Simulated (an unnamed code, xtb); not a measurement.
One start, two levels: [Ga(Et)2]+, ligands placed rigidly round Ga1: bent 150.

```xyz
15

Ga    -0.1384    -0.2873    -0.3062
C     -0.0766     1.5889    -1.3163
C      1.1389     1.6473    -2.2276
H     -0.0442     2.3546    -0.5326
H     -1.0160     1.6693    -1.8752
H      1.1086     0.8688    -2.9919
H      2.0689     1.5620    -1.6652
H      1.1493     2.6100    -2.7398
C      0.1407    -1.4403     1.4640
C     -1.1984    -1.7794     2.0968
H      0.7674    -0.8280     2.1223
H      0.6907    -2.3369     1.1547
H     -1.8260    -2.3693     1.4266
H     -1.7420    -0.8830     2.3985
H     -1.0230    -2.3768     2.9920
```
Charge +1, spin multiplicity 1.

With GFN2-xTB (xtb) the first stationary point (very flat minimum (lowest mode 14 cm⁻¹; its symmetry is not resolved)) lies 3.29 kcal/mol below the start; the intended bonds are there, in a shape that is linear; point group C2.

Question: What does B3LYP (VWN5)/def2-TZVP, restricted in the unnamed code give from the same start?

Answer: The same connectivity: the first stationary point (very flat minimum (lowest mode 4 cm⁻¹; its symmetry is not resolved)) lies 11.5 kcal/mol below the start; the intended bonds are there, in a shape that is linear; point group C2.
Distances (Å): Ga1–C2 1.953, Ga1–C9 1.953, C2–C3 1.538, C2–H4 1.094, C2–H5 1.094, C3–H6 1.090, C3–H7 1.090, C3–H8 1.091, C9–C10 1.538, C9–H11 1.094, C9–H12 1.094, C10–H13 1.090, C10–H14 1.090, C10–H15 1.091; angles (°): C2–Ga1–C9 179.8, Ga1–C2–C3 114.2, Ga1–C2–H4 105.5, Ga1–C2–H5 105.6, C3–C2–H4 112.0, C3–C2–H5 112.0, H4–C2–H5 107.0, C2–C3–H6 112.4, C2–C3–H7 112.4, C2–C3–H8 108.6, H6–C3–H7 108.5, H6–C3–H8 107.4, H7–C3–H8 107.4, Ga1–C9–C10 114.2 (the first ones only).  Bonds are judged by distance (1.2 times the sum of covalent radii, 1.32 for bridging hydrogen, 1.5 where pieces are held stiffly; atoms across a flat four-ring of two O, N, S or halogen bridges, and doubly bridged s-block atoms, are not joined).
